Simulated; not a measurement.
Input and output for Hg(OMe)2 (C₂H₆HgO₂).

```yaml
crystal:
  periodic: [false, false, false]
  atoms:
    - {symbol: Hg, position_ang: [0.723858, 0.001864, -0.026561]}
    - {symbol: O, position_ang: [0.910293, -1.439452, 1.346911]}
    - {symbol: C, position_ang: [-0.016637, -1.484621, 2.410312]}
    - {symbol: H, position_ang: [-1.070258, -1.674376, 2.088843]}
    - {symbol: H, position_ang: [-0.021308, -0.570312, 3.053137]}
    - {symbol: H, position_ang: [0.281424, -2.337400, 3.061667]}
    - {symbol: O, position_ang: [0.808777, 1.440761, -1.412462]}
    - {symbol: C, position_ang: [-0.196365, 1.484301, -2.402462]}
    - {symbol: H, position_ang: [-1.222237, 1.676246, -2.002234]}
    - {symbol: H, position_ang: [-0.250568, 0.567945, -3.040346]}
    - {symbol: H, position_ang: [0.053010, 2.335054, -3.076806]}
basis:
  gaussian: {orbitals: def2-mTZVP}
hamiltonian: {xc: {name: wB97}}
scf: {lower_state_search: full}
output: {forces: true}
```

```sh
$ dft run in.yaml --threads 4 --pin off --events-out ev --progress --plain --max-ram 8704MiB
```

Output, abridged:

```
Functional definition: wB97
1298 factors; their error is unknown
485 factors; integrals over basis functions are off by at most 3.4e-5 eV
mean field evaluation 1: about -10435.8365 eV, gradient 6.1e1 eV
mean field evaluation 2: about -10433.5565 eV, gradient 7.5e1 eV
mean field evaluation 4: about -10442.5812 eV, gradient 2.1e0 eV
mean field evaluation 8: about -10442.5888 eV, gradient 1.3e-1 eV
mean field evaluation 16: about -10442.5204 eV, gradient 4.0e-3 eV
mean field evaluation 32: about -10442.5888 eV, gradient 6.7e-2 eV
mean field evaluation 64: about -10442.5204 eV, gradient 4.0e-5 eV
mean field -10442.52042285 eV, -383.7555473452 hartree, gradient 4.6e-5 eV, S^2 0.000000; 2 other end points of the search recorded, 0 dependent functions left out
reference -10442.52040620 eV, -383.7555467332 hartree; 27, 27 occupied and 113, 113 virtual orbitals, 1298 factors
Total energy: -10442.52040620 eV, -383.7555467332 hartree
Atom 0 at     0.723858     0.001864    -0.026561 Å, force     0.182091    -0.004681    -0.007417 eV/Å
Atom 1 at     0.910293    -1.439452     1.346911 Å, force    -0.171657     0.375521    -0.292790 eV/Å
Atom 2 at    -0.016637    -1.484621     2.410312 Å, force    -0.413610    -0.241631     0.715542 eV/Å
Atom 3 at    -1.070258    -1.674376     2.088843 Å, force     0.587674     0.121785     0.054951 eV/Å
Atom 4 at    -0.021308    -0.570312     3.053137 Å, force     0.072222    -0.423449    -0.421099 eV/Å
Atom 5 at     0.281424    -2.337400     3.061667 Å, force    -0.174721     0.445772    -0.317216 eV/Å
Atom 6 at     0.808777     1.440761    -1.412462 Å, force    -0.151927    -0.373572     0.309636 eV/Å
Atom 7 at    -0.196365     1.484301    -2.402462 Å, force    -0.457735     0.241348    -0.685930 eV/Å
Atom 8 at    -1.222237     1.676246    -2.002234 Å, force     0.581692    -0.121575    -0.101117 eV/Å
Atom 9 at    -0.250568     0.567945    -3.040346 Å, force     0.102528     0.429925     0.413690 eV/Å
Atom 10 at     0.053010     2.335054    -3.076806 Å, force    -0.156558    -0.449445     0.331751 eV/Å
Dipole moment:    -0.384226     0.000507     0.015046 e Å
```

Hardware: 4 threads of Intel Xeon Platinum 8259CL on a shared host. Wall time 11 s.

In the def2 sets Hg takes a core potential; there is no spin–orbit coupling.
